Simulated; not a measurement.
`[SiH3][CH2][AlH][Br]` + `O[SiH3]` → `[SiH3][O][AlH][Br]` + `C[SiH3]`  (ligand exchange at the Al–C bond)

Computed with an electronic-structure code on PBE0-D4/def2-TZVP structures; ΔE is electronic, products minus reactants. CBS: MP2 limit from def2 TZ/QZ plus the TZ coupled-cluster correction, frozen cores. This one scheme is used for every species. Functionals use def2-TZVPP. For Br outer-core shells are correlated without core-valence functions, which leaves a few kJ/mol of doubt a bond. Scalar relativity is left out up to krypton. Each species was taken in one conformer, which may not be the lowest.

`[SiH3][CH2][AlH][Br]`:

Cartesian coordinates in Å:
```
Si -0.077 0.405 -1.410
C -0.766 -0.003 0.280
Al 0.554 -0.688 1.518
Br 1.873 0.803 2.591
H 0.601 -0.791 -1.986
H -1.138 0.833 -2.360
H 0.931 1.493 -1.304
H -1.562 -0.747 0.159
H -1.209 0.910 0.692
H 0.793 -2.217 1.820
```

`O[SiH3]`:

```xyz
6

O     0.421    0.980    0.711
Si   -0.073   -0.190   -0.339
H     0.308    0.818    1.647
H     0.656   -1.469   -0.119
H     0.219    0.329   -1.694
H    -1.531   -0.467   -0.207
```

`[SiH3][O][AlH][Br]`:

Z-matrix (Å, degrees):
```
Si
O 1 1.631
H 1 1.487 2 110.7
H 1 1.486 2 109.4 3 120.3
H 1 1.486 2 109.3 3 -120.2
Al 2 1.672 1 160.4 3 -6.9
Br 6 2.248 2 118.5 1 -0.5
H 6 1.565 2 120.8 1 179.6
```

`C[SiH3]`:

Z-matrix (Å, degrees):
```
C
Si 1 1.871
H 1 1.092 2 110.8
H 1 1.092 2 110.8 3 -120.0
H 1 1.092 2 110.8 3 120.0
H 2 1.488 1 110.7 3 -179.9
H 2 1.488 1 110.7 3 -59.9
H 2 1.488 1 110.7 3 60.1
```

| level | ΔE (kJ/mol) | difference from CCSD(T)/CBS |
| --- | --- | --- |
| PBE-D4 | -136.7 | 11.9 |
| r2SCAN-D4 | -149.3 | -0.7 |
| PBE0-D4 | -140.5 | 8.1 |
| ωB97X-V | -149.2 | -0.6 |
| B2PLYP | -156.0 | -7.4 |
| r2SCAN | -149.7 | -1.1 |
| PBE0 | -141.8 | 6.8 |
| HF/def2-TZVPP | -169.8 | -21.2 |
| SCS-MP2/def2-TZVPP | -155.2 | -6.6 |
| CCSD/def2-TZVPP | -153.5 | -4.9 |
| CCSD(T)/def2-TZVPP | -150.2 | -1.6 |
| HF/def2-QZVPP | -171.4 | -22.8 |
| SCS-MP2/def2-QZVPP | -154.9 | -6.3 |
| HF/CBS(def2) | -171.7 | -23.1 |
| MP2/CBS(def2) | -149.0 | -0.4 |
| CCSD/CBS(def2) | -151.8 | -3.2 |
| CCSD(T)/CBS | -148.6 | 0 |

Largest T1 diagnostic among the species: 0.011.

From PBE to PBE0 (25 % exact exchange), in def2-TZVPP and without D4, ΔE moves by −3.7 kJ/mol. In def2-TZVPP, CCSD(T) changes the Hartree–Fock value by +19.5 kJ/mol (the triples alone add +3.2 kJ/mol) and MP2 changes it by +19.1 kJ/mol.

CCSD(T)/CBS has its own doubt, a few kJ/mol and more with outer-core shells, so smaller differences from it don't rank the levels.

Wall times of runs on species here (6 to 10 atoms): PBE-D4/def2-TZVPP single point (4 runs), 0.75 to 2.8 s each; PBE0-D4/def2-TZVPP single point (4 runs), 0.7 to 3.6 s each; wB97X-V/def2-TZVPP single point (4 runs), 2.1 to 9.5 s each; PBE0-D4/def2-TZVP relaxation (4 runs), 2.9 to 44 s each; PBE0-D4/def2-TZVP vibrational analysis (3 runs), 18 s to 1.9 min each; CCSD(T)/def2-TZVPP single point (4 runs), 3.9 s to 2.7 min each. They ran on 2 to 4 threads of Arm Neoverse V1 or Arm Neoverse V2 (where recorded). Some hosts were shared, and the program was a development build.
